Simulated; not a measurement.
Calculation: PBE-D3(BJ)/def2-SVP. Isolated molecules, 0 K electronic values unless said otherwise.

Reference species: Ge26H32 nanodot (neutral, multiplicity 1).

```yaml
vertical ionisation energy (Delta-SCF): 7.18 eV
HOMO: -5.88 eV
HOMO–LUMO gap: 3.93 eV
LUMO: -1.95 eV
```

After one change: the vertical ionisation energy (Delta-SCF) increases by 1.11 eV; the HOMO drops by 0.65 eV; the HOMO–LUMO gap rises by 1.19 eV; the LUMO rises by 0.55 eV.

Q: Name the change that produced these shifts. The new species is one of these.
A) Ge29H36 nanodot
B) Ge10H16 nanodot
C) Ge35H36 nanodot

A: B, Ge10H16 nanodot
